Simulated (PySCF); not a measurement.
# (F2In-mu-Cl)2: shieldings with and without spin–orbit coupling

Cartesian coordinates in Å; atom numbers follow the order of the lines, from 1:
```xyz
8

In   -0.8232   -0.4712    1.5077
F    -1.5580   -2.2608    1.5554
F    -0.8627    0.8879    2.8843
Cl    1.5466   -0.5629    0.6701
In    0.8581    0.4503   -1.5293
F     0.8944   -0.9140   -2.9011
F     1.5927    2.2399   -1.5790
Cl   -1.5096    0.5450   -0.6919
```

Level of theory for the GIAO shieldings: PBE0/pcSseg-1 (x2c-TZVPall-2c with s functions decontracted on In), no solvent, finite nuclei, PBE0-D3(BJ)/def2-SVP geometry (PySCF 2.14 with density-fitted X2C routines).

Equivalent atoms are averaged.

Isotropic shieldings, scalar-relativistic X2C:
```tsv
atoms	σ (ppm)
In1/In5	3422
F2/F3/F6/F7	355.9
```

Question: What does spin–orbit coupling add to each value?

Answer: 
```json
{"atoms": "In1/In5", "place against the nearest atom past Zn": "itself", "spin change": "+865", "σ, full (ppm)": "4287"}
{"atoms": "F2/F3/F6/F7", "place against the nearest atom past Zn": "bonded", "spin change": "+2.2", "σ, full (ppm)": "358.1"}
```

Spin change: spin–orbit X2C less spin-free X2C; at a heavy nucleus it also holds the spin-dependent field terms, which shield all compounds of the element alike (a few ppm at F already).

Question: How much does spin–orbit coupling lower the total energy, and what happens to the HOMO–LUMO gap?

Answer: With screened-nuclear spin–orbit coupling the energy falls by 39.4 eV, nearly all of it in the cores of the heavy atoms; the gap stays at 7.27 eV.

Cost: of two timed runs behind this (inputs of 8 atoms), the shorter took 2.9 min of wall time and the longer 10 min, on one thread of Arm Neoverse V2. The hosts were shared with other jobs.
